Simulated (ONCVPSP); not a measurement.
# Pseudopotential generation for Cr: ONCV, PW91, scalar-relativistic.

ONCVPSP 4.0.1 input, shortened (lines: element, Z, core and valence counts, functional; n l f; lmax; l rc ep ncon nbas qcut; lloc lpopt rc5 dvloc0; l nproj debl; icmod fcfact rcfact), PW91, scalar-relativistic:

```
  Cr 24.00    4    2  -109134      upf
    1    0    2.00
    2    0    2.00
    2    1    6.00
    3    0    2.00
    3    1    6.00
    3    2    6.00
    2
    0    1.25    0.23    3    6    6.40
    1    1.10    0.00    4    8   13.20
    2    1.40    0.00    4    9    9.90
    4    5    0.80    1.00
    0    2    2.90
    1    2    0.40
    2    2    3.30
    0    0.00    0.00
```

All-electron outer shells of the reference configuration (PW91, scalar-relativistic, ld1.x):

| shell | level (eV) | outermost node (bohr) | outermost maximum (bohr) |
| --- | --- | --- | --- |
| 3p | -43.31 | 0.33 | 0.80 |
| 3d | -1.36 | – | 0.85 |

(1) Does this generation succeed?

Results:

(1) No. ONCVPSP 4.0.1 stopped with "sratom123: lschfb convergence ERROR n,l,iter= 3 2 4": the all-electron bound-state solver failed for one shell.

Run time: the ONCVPSP run behind this lasted 0.03 s of wall time on one thread (processor not recorded).
